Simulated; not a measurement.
## ThO2(CO)5 in a box, plane waves

DFT PBE, spin-orbit coupling, plane waves, PAW, molecule in a box. The geometry was relaxed with Gaussian bases (r2SCAN; Th Stuttgart RSC 1997 with ECP60, O def2-SVP, C def2-SVP).

```yaml
crystal:
  lattice:
    - [16.12, 0.0, 0.0]
    - [0.0, 16.49, 0.0]
    - [0.0, 0.0, 12.87]
  atoms:
    - { symbol: Th, position: [0.47682382, 0.50004912, 0.49982129] }
    - { symbol: O, position: [0.47682382, 0.50004912, 0.64999145] }
    - { symbol: O, position: [0.47682382, 0.50004912, 0.34965035] }
    - { symbol: C, position: [0.65094851, 0.50004609, 0.49982129] }
    - { symbol: O, position: [0.72115136, 0.50004488, 0.49982129] }
    - { symbol: C, position: [0.53063462, 0.66193511, 0.49982129] }
    - { symbol: O, position: [0.5523294, 0.72720376, 0.49982129] }
    - { symbol: C, position: [0.33595596, 0.60010309, 0.49982129] }
    - { symbol: O, position: [0.27916129, 0.64044269, 0.49982129] }
    - { symbol: C, position: [0.33595223, 0.40000061, 0.49982129] }
    - { symbol: O, position: [0.27915633, 0.35966283, 0.49982129] }
    - { symbol: C, position: [0.53062841, 0.33816192, 0.49982129] }
    - { symbol: O, position: [0.55232134, 0.27289266, 0.49982129] }
basis:
  ecutwfc: 420
  ecutrho_ratio: 4
kpoints:
  mp_grid: { grid: [1, 1, 1] }
hamiltonian:
  xc: pbe
scf:
  occupations: { method: gaussian, width: 0.01 }
output:
  forces: true
  eigenvalues: true
  populations: true
  hubbard: { sites: [{ species: Th, l: f }] }
  write_density: true
  write_potential: true
  elf: true
  volumetric_format: npy
magnetization:
  noncollinear: true
  spin_orbit: true
```

Command:
```sh
dft run input.yaml --threads 4 --pin off --max-ram 8192MiB --backend cpu --events-out ev --progress --plain --runs-dir out
```
It took 59 s on 4 threads of Arm Neoverse V1, on a shared host, peak memory 5.5 GiB.

Task: How does the SCF go?

Result: 
```
SCF iter   1: F=—  HF=-18538.635143 eV  |F-HF|=—  |Δ(HF+E_count)|=         —  Δρ=3.23e-2
preconditioner: auto → Resta (q_TF=auto, 1.440 Å⁻¹)  ε∞=1.2  [insulator: Δε(μ)=5.082 eV  Ē_g=10.324 eV  σ=0.010 eV  W_gap=1.00  n_
spin=Noncollinear: Resta preconditioning applied to the charge; magnetization (m_x, m_y, m_z) channels mix plain (no charge-respon
SCF iter   2: F=—  HF=-18528.660943 eV  |F-HF|=—  |Δ(HF+E_count)|=    9.97e0  Δρ=1.55e-2
SCF iter   3: F=—  HF=-18527.027577 eV  |F-HF|=—  |Δ(HF+E_count)|=    1.63e0  Δρ=8.77e-3
...
SCF iter   9: F=—  HF=-18526.528805 eV  |F-HF|=—  |Δ(HF+E_count)|=   1.09e-4  Δρ=2.76e-5
SCF iter  10: F=—  HF=-18526.528869 eV  |F-HF|=—  |Δ(HF+E_count)|=   6.34e-5  Δρ=2.68e-5
SCF iter  11: F=—  HF=-18526.528863 eV  |F-HF|=—  |Δ(HF+E_count)|=   5.95e-6  Δρ=3.42e-6
SCF iter  12: F=—  HF=-18526.528863 eV  |F-HF|=—  |Δ(HF+E_count)|=   2.08e-8  Δρ=3.88e-6
SCF iter  13: F=-18526.528863 eV  HF=-18526.528863 eV  |F-HF|=2.55e-8  |Δ(HF+E_count)|=   1.11e-7  Δρ=8.66e-7
```

Task: Which levels lie next to the highest filled one (eV, counted from it)?

Result: Filled: -2.20, -2.20, -2.03, -2.03, -1.51, -1.51, -1.32, -1.32, 0.00, 0.00. Empty: 0.58, 0.58, 0.59, 0.59, 1.56, 1.56, 1.62, 1.62.

Task: How is the f shell of Th1 filled?

Result: Natural occupations, full = 1; spinor: 0.00, 0.00, 0.00, 0.00, 0.01, 0.01, 0.01, 0.01, 0.13, 0.13, 0.14, 0.14, 0.31, 0.31; in all 1.20 e. Spin moment (0.00, 0.00, 0.00) μB, orbital moment (0.00, 0.00, 0.00) μB.

Task: What forces are left at this geometry, relaxed with Gaussian bases (eV/Å)?

Result: 
```
Th   0.00  0.00  0.00
O    0.00  0.00  0.00
O    0.00  0.00  0.00
C   -0.35  0.00  0.00
O    0.44  0.00  0.00
C   -0.11 -0.33  0.00
O    0.13  0.41  0.00
C    0.28 -0.20  0.00
O   -0.35  0.26  0.00
C    0.28  0.20  0.00
O   -0.35 -0.26  0.00
C   -0.11  0.33  0.00
O    0.13 -0.41  0.00
```

The forces come from the other functional as well as from the basis.

No frequency check is given that shows the relaxed geometry to be a minimum. No other spin state of this charge was computed.
